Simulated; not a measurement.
A set of 12 reactions (group exchange), with CCSD(T)/CBS values in kJ/mol:

| reaction | ΔE |
| --- | --- |
| `O[SiH2]C(F)Br` + `CC(O)(F)F` → `O[SiH2]C(O)(F)F` + `CC(F)Br` | 20.4 |
| `O[SiH2]C#C[SiH3]` + `NCF` → `NC(F)[SiH2]O` + `C#C[SiH3]` | 67.0 |
| `F[CH2][AlH2]` + `FC(F)(F)Br` → `F[CH2][AlH][F]` + `FC(F)Br` | -238.0 |
| `C[SiH2]/C(Cl)=C\F` + `O[SiH](Cl)Br` → `C[SiH2][SiH](O)Cl` + `F/C=C(/Cl)Br` | 187.5 |
| `CC1([SiH3])C[SiH2]1` + `OC(F)CF` → `OC(F)([SiH3])CF` + `CC1C[SiH2]1` | 40.1 |
| `BN(C)[SiH2]N` + SiH₄ → `BN(C)[SiH2][SiH3]` + NH₃ | 56.9 |
| `CC(C)BCl` + `C=CC` → `C/C=C\BCl` + `CCC` | -25.7 |
| `N=C(O)[NH][AlH2]` + `CBr` → `N=C(O)CBr` + `[NH2][AlH2]` | 9.8 |
| `N=[CH][AlH][F]` + `C[SiH3]` → `N=[CH][AlH][CH2][SiH3]` + H–F | 174.5 |
| `C[SiH2][SiH](O)F` + `[SiH3][SiH3]` → `O[SiH](F)[SiH2][SiH3]` + `C[SiH3]` | -6.3 |
| `F[C](F)(F)[GeH3]` + CH₄ → `C[C](F)(F)[GeH3]` + H–F | -10.0 |
| `[InH2][I]` + `FC([SiH3])O[SiH3]` → `[SiH3]O[CH]([SiH3])[InH2]` + `FI` | 267.3 |

Program: an electronic-structure code. Geometries: PBE0-D4/def2-TZVP. ΔE: electronic, gas phase. CBS: MP2 limit from def2 TZ/QZ plus the TZ coupled-cluster correction, frozen cores. This one scheme is used for every species. Double bonds are as drawn, so ΔE can hold a change between cis and trans. DFT in def2-TZVPP. B3LYP here is the variant with VWN-RPA as its local correlation; programs differ in this. def2 core potentials past Kr. For Br, Ge, I, In outer-core shells are correlated without core-valence functions, which leaves a few kJ/mol of doubt a bond. Scalar relativity is left out up to krypton. Each species was taken in one conformer, which may not be the lowest.

Give the mean, mean absolute and largest difference (level minus CCSD(T)/CBS, kJ/mol) for: PBE-D4, r2SCAN-D4, PBE0-D4, B3LYP-D4, ωB97X-V, ωB97M-V, B2PLYP, PBE, r2SCAN, HF/def2-TZVPP, SCS-MP2/def2-TZVPP, SCS-MP2/def2-QZVPP, MP2/CBS(def2), CCSD/CBS(def2). (An estimate is asked.)

Computed: 
```json
{"level": "PBE-D4", "mean": "-3.0", "mean absolute": "9.8", "largest": "-24.9"}
{"level": "r2SCAN-D4", "mean": "3.7", "mean absolute": "7.2", "largest": "21.5"}
{"level": "PBE0-D4", "mean": "1.3", "mean absolute": "7.7", "largest": "17.2"}
{"level": "B3LYP-D4", "mean": "1.6", "mean absolute": "5.9", "largest": "15.9"}
{"level": "ωB97X-V", "mean": "3.8", "mean absolute": "6.7", "largest": "17.7"}
{"level": "ωB97M-V", "mean": "4.0", "mean absolute": "5.6", "largest": "16.2"}
{"level": "B2PLYP", "mean": "3.9", "mean absolute": "6.9", "largest": "16.5"}
{"level": "PBE", "mean": "-1.7", "mean absolute": "9.3", "largest": "-25.0"}
{"level": "r2SCAN", "mean": "4.0", "mean absolute": "7.6", "largest": "22.7"}
{"level": "HF/def2-TZVPP", "mean": "17.0", "mean absolute": "18.6", "largest": "76.1"}
{"level": "SCS-MP2/def2-TZVPP", "mean": "4.0", "mean absolute": "4.7", "largest": "14.7"}
{"level": "SCS-MP2/def2-QZVPP", "mean": "2.6", "mean absolute": "4.0", "largest": "10.4"}
{"level": "MP2/CBS(def2)", "mean": "1.1", "mean absolute": "4.5", "largest": "-10.0"}
{"level": "CCSD/CBS(def2)", "mean": "1.8", "mean absolute": "2.1", "largest": "8.9"}
```

The largest T1 diagnostic in the set is 0.014, for `[SiH3]O[CH]([SiH3])[InH2]` (customary mark 0.02).

CCSD(T)/CBS is a level of theory with its own doubt, and the functionals carry their triple-zeta basis error, so these figures describe this set and don't rank the functionals.

Wall times of runs on species here (2 to 15 atoms): PBE-D4/def2-TZVPP single point (46 runs), 0.2 to 5.5 s each on 2 to 4 threads, plus one NVIDIA H100 GPU for 2 of the runs; B3LYP-D4/def2-TZVPP single point (46 runs), 0.25 to 9 s each on 2 to 4 threads, plus one NVIDIA H100 GPU for 2 of the runs; B97M-V/def2-TZVPP single point (34 runs), 0.45 to 17 s each on 2 to 4 threads, plus one NVIDIA H100 GPU for one of the runs; wB97M-V/def2-TZVPP single point (46 runs), 0.55 to 22 s each on 2 to 4 threads, plus one NVIDIA H100 GPU for 2 of the runs; PBE0-D4/def2-TZVP relaxation (46 runs), 0.76 to 57 s each on 2 to 4 threads, plus one NVIDIA H100 GPU for 2 of the runs; CCSD(T)/def2-TZVPP single point (46 runs), 0.25 s to 18 min each on 2 to 4 threads, plus one NVIDIA H100 GPU for 2 of the runs. They ran on various AMD EPYC, Arm Neoverse and Intel Xeon processors (where recorded). Some hosts and some GPUs were shared with other jobs. The program was a development build.
